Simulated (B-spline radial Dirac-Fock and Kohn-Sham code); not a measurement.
## EELS cross sections of the Ts N3 (4p3/2) edge

System: the Ts atom in the configuration [Rn] 5f14 6d10 7s2 7p5 (predicted ground configuration). These are calculated numbers from a radial finite-basis atomic code; the model is the first Born approximation with generalised oscillator strengths from a Dirac-Hartree-Slater potential (longitudinal and transverse terms; continuum final states only, so no white lines or fine structure). The edge is taken at 2368.2 eV (orbital energy of the model).

Generalised oscillator strength df/dE of the whole subshell in 10⁻³ per eV, against momentum transfer:

```
q (1/a₀)  20 eV above  65 eV above  125 eV above  250 eV above
  0.0400        0.705        0.702         0.680         0.640
  0.0527        0.705        0.702         0.680         0.640
  0.0695        0.705        0.702         0.680         0.640
  0.0916        0.705        0.702         0.680         0.640
   0.121        0.705        0.702         0.680         0.640
   0.159        0.705        0.703         0.681         0.640
   0.210        0.706        0.703         0.681         0.640
   0.277        0.706        0.703         0.681         0.640
   0.365        0.707        0.704         0.682         0.641
   0.481        0.709        0.705         0.683         0.642
   0.634        0.712        0.707         0.685         0.643
   0.836        0.717        0.710         0.688         0.646
    1.10        0.724        0.717         0.694         0.652
    1.45        0.737        0.730         0.704         0.661
    1.91        0.758        0.755         0.723         0.677
    2.52        0.788        0.805         0.757         0.705
    3.33        0.824        0.907         0.818         0.755
    4.39        0.852         1.10         0.924         0.839
    5.78        0.829         1.41          1.07         0.960
    7.62        0.699         1.71          1.20          1.07
    10.0        0.459         1.66          1.10          1.01
    13.2        0.220         1.07         0.694         0.663
    17.5       0.0853        0.412         0.272         0.270
    23.0       0.0264       0.0916        0.0644        0.0658
    30.3      0.00631       0.0107       0.00875       0.00919
    40.0      0.00140      0.00139       0.00138       0.00146
```

As q goes to zero the values tend to the optical oscillator strength. At 250 eV above the edge the largest value on this grid is at q = 7.62 per a₀; a free electron at rest would take up the loss of 2618 eV at q = 13.9 per a₀, where the Bethe ridge forms once the loss is well above the edge energy.
